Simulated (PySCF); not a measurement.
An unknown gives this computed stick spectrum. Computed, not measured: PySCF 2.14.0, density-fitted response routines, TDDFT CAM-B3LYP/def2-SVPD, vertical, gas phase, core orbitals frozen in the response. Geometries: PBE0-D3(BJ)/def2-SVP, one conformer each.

```
state  E (eV)       f
   S1    4.47   0.056
   S2    5.70  0.0001
   S3    6.05  0.0085
   S4    6.58  0.0007
   S5    6.62   0.090
   S6    7.11   0.079
   S7    7.26  0.0066
   S8    7.49   0.122
   S9    7.66   0.032
  S10    7.70   0.049
```

Question: Which structure fits? All have the formula C5H8Si.
A. `C#CCC(=C)[SiH3]`
B. `C#C[C@]1(C)C[SiH2]1`
C. `C[SiH]1C=CC=C1`
D. `CC#C[SiH]1CC1`

Answer: C. Its S1, at 4.47 eV, is the lowest among the candidates; the nearest of the others has S1 at 5.44 eV. S1 is HOMO→LUMO (98%). Löwdin shares by element: HOMO carbon 88% or more; LUMO carbon 73% or more (atoms not listed hold the other 27%). At the same level the other candidates give, for their lowest levels:
- `CC#C[SiH]1CC1`: 5.44 eV (f 0.001); 5.70 eV (f 0.160); 5.94 eV (f 0.000); 6.44 eV (f 0.001); 6.63 eV (f 0.274); T1 4.44 eV; HOMO -7.74, LUMO 0.91 eV
- `C#CCC(=C)[SiH3]`: 6.36 eV (f 0.003); 6.55 eV (f 0.026); 6.74 eV (f 0.001); 6.88 eV (f 0.009); 7.02 eV (f 0.321); T1 4.19 eV; HOMO -9.04, LUMO 0.62 eV
- `C#C[C@]1(C)C[SiH2]1`: 5.65 eV (f 0.102); 5.94 eV (f 0.069); 6.23 eV (f 0.069); 6.29 eV (f 0.004); 6.46 eV (f 0.012); HOMO -7.74, LUMO 0.80 eV
Triplets come from the Tamm–Dancoff approximation.

Timing: 4 timed runs behind this (TDDFT CAM-B3LYP/def2-SVPD; inputs of 14 atoms) took 60 s to 2.8 min of wall time each, on one thread of Arm Neoverse N1 or Arm Neoverse V1. The hosts were shared with other jobs.
